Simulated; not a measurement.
Exchange energies: the exact (Fock) value of the Kohn-Sham orbitals and density-functional approximations, as 100 (|E| - |E exact|)/|E exact|, negative where the magnitude is too small. Species: Cr [Ar] 3d5 4s1; Bi [Hg] 6p3; Eu [Xe] 4f7 6s2. Calculated with a radial shooting solver on a logarithmic mesh with Libxc functionals: non-relativistic Kohn-Sham, LDA (Slater exchange, Perdew-Wang correlation), spin-polarised, spherical densities, point nucleus. Every spin shell is full or empty, so the densities are truly spherical. Functionals are evaluated on that one density, not self-consistently.

functional             Cr        Bi        Eu
exact (hartree)  -47.5747  -366.035  -230.211
LDA                 -6.40     -3.75     -4.19
B88                 +0.36     +0.05     +0.20
revPBE              +0.13     -0.27     -0.12
PW91                +0.29     +0.03     +0.18
PW86                +0.62     -0.42     -0.13
OPTX                +0.70     +1.92     +1.69
AM05                -5.72     -3.56     -3.93
SOGGA               -2.71     -1.79     -1.89
B86b                +0.41     -0.02     +0.16
EV93                +0.82     -0.54     -0.27
revTPSS             -0.35     -0.91     -0.78
SCAN                +0.52     +0.04     +0.22
r2SCAN              +0.24     -0.20     -0.04
MS2                 +0.11     -0.68     -0.50
Tao-Mo              -0.11     -0.85     -0.69

Cost: 3 timed runs behind this needed 0.13 to 0.21 s of wall time each, on one thread (processor not recorded).
